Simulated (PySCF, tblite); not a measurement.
Isomers of [C8H14P]+ (charge +1), one GFN2-xTB conformer each. Single-point energies are computed at PBE0/pcSseg-1 (PySCF, gas phase, no added dispersion term), electronic only.

**Question.** Rank them by PBE0/pcSseg-1 energy, lowest first (kcal/mol).
A. `[CH3:1][CH2:2][CH2:3][PH+:4]1[CH:5]=[CH:6][CH2:7][CH:8]=[CH:9]1` (charge +1) with C1–C2–C3–P4 54°, C2–C3–P4–C5 50°
B. `[CH3:1][C:2]#[C:3][P@@H+:4]1[C@@H:5]([CH3:6])[C@@H:7]1[CH2:8][CH3:9]` (charge +1) with C5–C7–C8–C9 -156°
C. `[CH3:1][CH2:2][C@H:3]1[CH:4]=[CH:5][P@@H+:6]([CH3:7])[CH:8]=[CH:9]1` (charge +1) with C1–C2–C3–C4 -65°, C2–C3–C4–C5 114°, C4–C5–P6–C7 -117°, C5–P6–C8–C9 -7°, C2–C3–C9–C8 -114°
D. `[CH2:1]=[CH:2][C:3]1=[C:4]([CH3:5])[P@@H+:6]1[CH:7]([CH3:8])[CH3:9]` (charge +1) with C1–C2–C3–C4 -179°, C4–P6–C7–C8 -36°
E. `CC1C=C[P+](C)(C)C=C1`
F. `[CH3:1][CH2:2][C:3]1=[CH:4][C:5]([CH3:6])=[CH:7][P@H+:8]1[CH3:9]` (charge +1) with C1–C2–C3–C4 138°

**Answer.** E (0.0), F (12.9), C (14.1), A (15.3), D (49.7), B (60.0).

As drawn, the highest has a three-membered ring, which the lowest lacks. Neighbours under 5.0 kcal/mol apart (CCC1=CC(C)=C[P@H+]1C and CC[C@H]1C=C[P@@H+](C)C=C1; CC[C@H]1C=C[P@@H+](C)C=C1 and CCC[PH+]1C=CCC=C1) can change places with a better method, another conformer or zero-point energy. GFN2-xTB itself gives, in the same order: 0.0, 1.6, 7.3, 7.8, 52.3, 45.8. Both levels put the same isomer lowest; measured from each level's own lowest isomer, the values differ by up to 14.2 kcal/mol (CC#C[P@@H+]1[C@@H](C)[C@@H]1CC: 45.8 against 60.0).

**Question.** Which frontier levels and rotational constants go with these structures?

**Answer.** 
```tsv
SMILES	HOMO (eV, PBE0/pcSseg-1)	LUMO (eV)	A, B, C (MHz)
CC1C=C[P+](C)(C)C=C1	-12.13	-4.94	2483, 964.8, 927.4
CCC1=CC(C)=C[P@H+]1C	-11.30	-6.39	2041, 1058, 771.2
CC[C@H]1C=C[P@@H+](C)C=C1	-12.27	-5.24	2150, 1028, 1007
CCC[PH+]1C=CCC=C1	-12.23	-5.18	2981, 849.2, 736.3
C=CC1=C(C)[P@@H+]1C(C)C	-11.58	-5.74	1756, 964.4, 758.5
CC#C[P@@H+]1[C@@H](C)[C@@H]1CC	-11.98	-5.38	1695, 851.6, 630.2
```

**Question.** What happens when harmonic zero-point energies from GFN2-xTB frequencies are added?

**Answer.** 
```json
{"SMILES": "CC1C=C[P+](C)(C)C=C1", "ZPE (kcal/mol)": "121.3", "electronic (kcal/mol)": "0.0", "with ZPE (kcal/mol)": "0.0"}
{"SMILES": "CCC1=CC(C)=C[P@H+]1C", "ZPE (kcal/mol)": "120.8", "electronic (kcal/mol)": "12.9", "with ZPE (kcal/mol)": "12.4"}
{"SMILES": "CC[C@H]1C=C[P@@H+](C)C=C1", "ZPE (kcal/mol)": "121.6", "electronic (kcal/mol)": "14.1", "with ZPE (kcal/mol)": "14.4"}
{"SMILES": "CCC[PH+]1C=CCC=C1", "ZPE (kcal/mol)": "121.9", "electronic (kcal/mol)": "15.3", "with ZPE (kcal/mol)": "15.8"}
{"SMILES": "C=CC1=C(C)[P@@H+]1C(C)C", "ZPE (kcal/mol)": "119.2", "electronic (kcal/mol)": "49.7", "with ZPE (kcal/mol)": "47.6"}
{"SMILES": "CC#C[P@@H+]1[C@@H](C)[C@@H]1CC", "ZPE (kcal/mol)": "120.1", "electronic (kcal/mol)": "60.0", "with ZPE (kcal/mol)": "58.8"}
```

The zero-point energies span 2.7 kcal/mol. The order is unchanged.

Wall time of the runs with 23 atoms in the input, where recorded: PBE0/pcSseg-1 NMR shielding in PySCF (6 runs), 40 s to 2.4 min each. They ran on one thread of various Arm Neoverse and Intel Xeon processors (where recorded). The times give a sense of scale. Some hosts were shared with other jobs, which can slow a run.
